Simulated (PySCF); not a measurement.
C3H7NOSi, SMILES C#C[Si@H](N)OC. Atoms are numbered in the order given.

```xyz
13

C      2.4170    -1.0884     0.4183
C      1.4306    -0.5021     0.0110
Si    -0.0995     0.3375    -0.5778
N      0.2162     2.0154    -0.7042
O     -1.3086     0.0033     0.5208
C     -1.7119    -1.2882     0.9113
H      3.2932    -1.6002     0.7729
H     -0.4913    -0.1789    -1.9158
H      0.6657     2.5044     0.0639
H     -0.4357     2.6195    -1.1949
H     -2.5023    -1.1980     1.6731
H     -0.8755    -1.8658     1.3471
H     -2.1212    -1.8685     0.0621
```

Geometry: B3LYP-D3(BJ)/def2-SVP. The structure was generated by enumeration; whether it is a known compound was not checked. Other conformers were not sampled.

Calculation: M06-2X/def2-TZVP run with PySCF.

ESP charges are fitted to the potential on shells at 1.4 to 2.0 van der Waals radii. Atomic charges (e):

```csv
atom,IAO,Löwdin,Mulliken,ESP fit,meta-Löwdin
C1,-0.18,-0.09,-0.20,[?],-0.15
C2,-0.37,-0.19,-0.20,[?],-0.33
Si3,1.30,0.08,0.60,0.83,1.13
N4,-0.87,-0.24,-0.67,-1.08,-0.74
O5,-0.68,0.05,-0.37,-0.38,-0.64
C6,-0.18,-0.37,-0.25,[?],-0.10
H7,0.20,0.13,0.20,[?],0.17
H8,-0.17,-0.03,-0.04,[?],-0.13
H9,0.28,0.17,0.26,0.43,0.24
H10,0.27,0.16,0.26,0.41,0.24
H11,0.15,0.11,0.14,0.14,0.12
H12,0.13,0.11,0.14,0.10,0.10
H13,0.12,0.10,0.13,0.09,0.10
```

Question: Complete the blanks. (Estimate from the structure and the level; the computed values follow.)

Answer: 
- C1, ESP fit: -0.33
- C2, ESP fit: -0.18
- C6, ESP fit: -0.21
- H7, ESP fit: 0.30
- H8, ESP fit: -0.10

Computed Mayer and Wiberg (Löwdin basis) orders of the bonds:
```tsv
bond	Mayer	Wiberg
C1–C2	3.05	3.02
C2–Si3	0.89	1.09
Si3–N4	1.21	1.54
Si3–O5	1.13	1.51
O5–C6	0.93	1.53
C1–H7	0.90	0.92
Si3–H8	0.97	0.89
N4–H9	0.90	0.95
N4–H10	0.91	0.95
C6–H11	0.97	0.94
C6–H12	0.97	0.94
C6–H13	0.97	0.94
```
